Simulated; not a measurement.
Reactions of `NB(Cl)CF`.

Calculated with an electronic-structure code (gas phase, PBE0-D4/def2-TZVP geometries, no zero-point term in ΔE). CCSD(T)/CBS adds triple-zeta CCSD(T) − MP2 to the extrapolated MP2 energy (def2 sets, frozen cores). This one scheme is used for every species. Each species was taken in one conformer, which may not be the lowest.

| reaction | CCSD/CBS(def2) (kcal/mol) | CCSD(T)/CBS(def2) (kcal/mol) |
| --- | --- | --- |
| `NB(Cl)CF` + H₂O → `NB(O)Cl` + fluoromethane | -29.8 | -29.3 |
| `NB(Cl)CF` + NH₃ → `NB(N)Cl` + fluoromethane | -23.6 | -23.1 |
| `NB(Cl)CF` + `BO` → `BOB(N)Cl` + fluoromethane | -25.1 | -24.6 |
| `NB(Cl)CF` + `N=C(F)O[SiH3]` → `FCB(Cl)O[SiH3]` + `N=C(N)F` | -12.5 | -12.2 |
| `NB(Cl)CF` + `CNBO` → `CNBOCF` + `NBCl` | 9.3 | 9.1 |
| `NB(Cl)CF` + `S[SiH2]Cl` → `FC[SiH](S)Cl` + `NBCl` | 1.3 | 1.0 |

Largest T1 diagnostic: 0.014, for `BO`.

Wall-clock times of runs on species here: PBE0-D4/def2-TZVP vibrational analysis (13 runs), 0.8 s to 3.4 min each. They ran on 2 to 4 threads of various AMD EPYC, Arm Neoverse and Intel Xeon processors (where recorded). Some shared hosts; development build.
